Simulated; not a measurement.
Values are calculated unless marked as measured or tabulated.
Valence configurations of Db II (all share [Rn]). Level of theory: Dirac Kohn-Sham, LDA (Slater exchange, Perdew-Wang correlation), spin-unpolarised, spherical densities, finite nucleus; open shells fill j = l - 1/2 first; Fermi nuclear charge, rms radius 5.96 fm (estimated from 0.836 A^(1/3) + 0.57 fm) (a radial shooting solver on a logarithmic mesh with Libxc functionals). Energies are relative to 5f14 6d2 7s2; eigenvalues in eV.

valence               E (eV)  e(5f5/2)  e(5f7/2)  e(6d3/2)  e(7p1/2)  e(7p3/2)
5f14 6d2 7s2           0.000   -33.322   -29.980   -11.492         -         -
5f14 7s2 7p2           8.342   -39.493   -36.135         -   -10.343         -
5f13 7s2 7p3          40.913   -49.252   -45.764         -   -12.173    -8.988
5f12 6d4 7s2          44.936   -44.031   -40.452   -13.944         -         -
5f14 6d2 7s1 7p1       5.159   -34.456   -31.112   -12.374    -8.906         -
5f13 6d3 7s2          20.463   -38.657   -35.196   -12.743         -         -
5f14 6d3 7s1           2.161   -31.593   -28.255   -10.441         -         -
5f14 6d1.5 7s2 7p0.5   1.695   -34.824   -31.478   -12.503    -8.865         -
5f13 6d1 7s1 7p3      39.856   -47.015   -43.535   -18.663   -11.682    -8.700
5f14 6d4               4.690   -30.041   -26.706    -9.502         -         -

NIST lists [Rn] 5f14 6d2 7s2 as the ground configuration; this level of theory agrees among the configurations tried. The energies are those of spherical spin-averaged densities, not of single terms.

Timing: 10 timed runs behind this took 0.21 to 0.24 s of wall time each (median 0.23 s), on one thread (processor not recorded).
